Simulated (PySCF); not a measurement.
Predicted microwave data (PBE0/pcSseg-1 in PySCF (dipole) on a GFN2-xTB geometry, gas phase) for one isomer of C6H16OSSi:

```
Rotational constants : A = 1566, B = 668.2, C = 607.6 MHz
Dipole components    : |μa| = 2.37 D, |μb| = 1.18 D, |μc| = 0.09 D
Inertial defect      : -247.29 u·Å²
κ                    : -0.87
```

**Question.** Which candidate fits, each taken in the one conformer that was computed?
A. `[CH3:1][S:2][CH2:3][C@@H:4]([SiH3:5])[C@H:6]([CH3:7])[CH2:8][OH:9]` with C1–S2–C3–C4 68°, S2–C3–C4–Si5 45°, C3–C4–C6–C7 -78°, C4–C6–C8–O9 -63°, C6–C8–O9–H -179°
B. `[CH3:1][CH2:2][C@@H:3]([CH3:4])[Si@@H:5]([O:6][CH3:7])[S:8][CH3:9]` with C1–C2–C3–C4 64°, C2–C3–Si5–O6 -178°, C3–Si5–O6–C7 -61°, C3–Si5–S8–C9 -167°
C. `[CH3:1][CH:2]([CH3:3])[S:4][C:5]([CH3:6])([CH3:7])[O:8][SiH3:9]` with C1–C2–S4–C5 110°, C2–S4–C5–C6 170°, S4–C5–O8–Si9 74°
D. `[CH3:1][S:2][CH2:3][C@@H:4]([SiH3:5])[C@@H:6]([CH3:7])[CH2:8][OH:9]` with C1–S2–C3–C4 -69°, S2–C3–C4–Si5 174°, C3–C4–C6–C7 158°, C4–C6–C8–O9 -59°, C6–C8–O9–H 169°

**Answer.** A. It is CSC[C@@H]([SiH3])[C@H](C)CO, an asymmetric top, point group C1. The candidates at the same level (rigid rotor, commonest isotopes):

| SMILES | A (MHz) | B (MHz) | C (MHz) | μa (D) | μb (D) | μc (D) | Δ (u·Å²) | point group | rotor |
| --- | --- | --- | --- | --- | --- | --- | --- | --- | --- |
| CC[C@@H](C)[Si@@H](OC)SC | 1438 | 755.4 | 570.0 | 0.01 | 2.29 | 0.71 | -133.84 | C1 | asymmetric top |
| CC(C)SC(C)(C)O[SiH3] | 1470 | 884.7 | 690.4 | 0.45 | 0.07 | 0.73 | -183.13 | C1 | asymmetric top |
| CSC[C@@H]([SiH3])[C@@H](C)CO | 1669 | 692.5 | 618.8 | 0.77 | 1.02 | 0.55 | -215.85 | C1 | asymmetric top |
| CSC[C@@H]([SiH3])[C@H](C)CO | 1566 | 668.2 | 607.6 | 2.37 | 1.18 | 0.09 | -247.29 | C1 | asymmetric top |

`CSC[C@@H]([SiH3])[C@@H](C)CO` has A 7 % too high; `CC(C)SC(C)(C)O[SiH3]` has B 32 % too high; `CC[C@@H](C)[Si@@H](OC)SC` has B 13 % too high. No structure here is proved a minimum.

Timing: 4 timed runs behind this (PBE0/pcSseg-1 NMR shielding; inputs of 25 atoms) took 64 to 73 s of wall time each, on one thread of Arm Neoverse V1. The hosts were shared with other jobs, which can slow a run.
